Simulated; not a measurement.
A set of 12 reactions (isomerisation), with CCSD(T)/CBS values in kJ/mol:

```
                                reaction      ΔE
   `C1CC2=C1CC2` → `C1=C[C@H]2C[C@H]2C1`  -228.2
   `OP([SiH3])[SiH3]` → `O[SiH2][SiH2]P`   -96.5
        `C[B](C)[GeH3]` → `CC[BH][GeH3]`    59.3
                 `C=C/C=C\C` → `C=CCC=C`    21.7
                `C=C/C=C\C` → `C=C1CCC1`    37.1
  `[SiH3]C/C=C/Cl` → `C[Si@H]1C[C@H]1Cl`     3.1
         `N=C([SiH3])BO` → `C[SiH]1NB1O`  -153.2
              `C=COC(C)=O` → `COC1C=CO1`   195.4
      `C[B](C)[GeH3]` → `B[CH](C)[GeH3]`    49.2
`CSC1[SiH2][SiH2]1` → `C=C[SiH2][SiH2]S`  -130.5
                 `C#COCCS` → `O=C1CCSC1`  -260.3
                  `CC1=COC1` → `C=C=CCO`    -4.4
```

Gas-phase electronic energies from the program, PBE0-D4/def2-TZVP geometries. CCSD(T)/CBS adds triple-zeta CCSD(T) − MP2 to the extrapolated MP2 energy (def2 sets, frozen cores). Double bonds are as drawn, so ΔE can hold a change between cis and trans. Functionals use def2-TZVPP. B3LYP here is the variant with VWN-RPA as its local correlation; programs differ in this. For Ge outer-core shells are correlated without core-valence functions, which leaves a few kJ/mol of doubt a bond. Scalar relativity is left out up to krypton. Each species was taken in one conformer, which may not be the lowest.

Give the mean, mean absolute and largest difference (level minus CCSD(T)/CBS, kJ/mol) for: ωB97M-V, B2PLYP, PBE, r2SCAN, PBE0, B3LYP, HF/def2-TZVPP, MP2/def2-TZVPP, CCSD/def2-TZVPP, HF/def2-QZVPP, MP2/def2-QZVPP, SCS-MP2/def2-QZVPP, HF/CBS(def2), MP2/CBS(def2). (An estimate is asked.)

The program gave:
```json
{"level": "ωB97M-V", "mean": "-0.6", "mean absolute": "4.4", "largest": "-10.1"}
{"level": "B2PLYP", "mean": "3.1", "mean absolute": "4.8", "largest": "13.0"}
{"level": "PBE", "mean": "3.2", "mean absolute": "8.5", "largest": "15.5"}
{"level": "r2SCAN", "mean": "0.7", "mean absolute": "7.9", "largest": "-17.2"}
{"level": "PBE0", "mean": "-1.0", "mean absolute": "9.2", "largest": "-20.8"}
{"level": "B3LYP", "mean": "5.3", "mean absolute": "9.3", "largest": "17.9"}
{"level": "HF/def2-TZVPP", "mean": "2.9", "mean absolute": "17.5", "largest": "-40.0"}
{"level": "MP2/def2-TZVPP", "mean": "-1.6", "mean absolute": "5.5", "largest": "-11.1"}
{"level": "CCSD/def2-TZVPP", "mean": "-0.5", "mean absolute": "3.6", "largest": "-8.4"}
{"level": "HF/def2-QZVPP", "mean": "2.8", "mean absolute": "17.4", "largest": "-39.5"}
{"level": "MP2/def2-QZVPP", "mean": "-1.9", "mean absolute": "6.0", "largest": "-15.1"}
{"level": "SCS-MP2/def2-QZVPP", "mean": "0.3", "mean absolute": "2.3", "largest": "-6.3"}
{"level": "HF/CBS(def2)", "mean": "2.8", "mean absolute": "17.4", "largest": "-39.4"}
{"level": "MP2/CBS(def2)", "mean": "-2.1", "mean absolute": "6.3", "largest": "-17.7"}
```

The largest T1 diagnostic in the set is 0.014, for `C=COC(C)=O` (customary mark 0.02).

CCSD(T)/CBS is a level of theory with its own doubt, and the functionals carry their triple-zeta basis error, so these figures describe this set and don't rank the functionals.

Wall times of runs on species here (11 to 14 atoms): PBE0-D4/def2-TZVPP single point (22 runs), 1.1 to 6.5 s each; B97M-V/def2-TZVPP single point (10 runs), 5.5 to 24 s each; wB97M-V/def2-TZVPP single point (22 runs), 3.7 to 26 s each; PBE0-D4/def2-TZVP relaxation (22 runs), 11 to 68 s each; PBE0-D4/def2-TZVP vibrational analysis (10 runs), 92 s to 8 min each; CCSD(T)/def2-TZVPP single point (22 runs), 28 s to 24 min each. They ran on 4 threads of various AMD EPYC, Arm Neoverse and Intel Xeon processors (where recorded). Some hosts were shared, and the program was a development build.
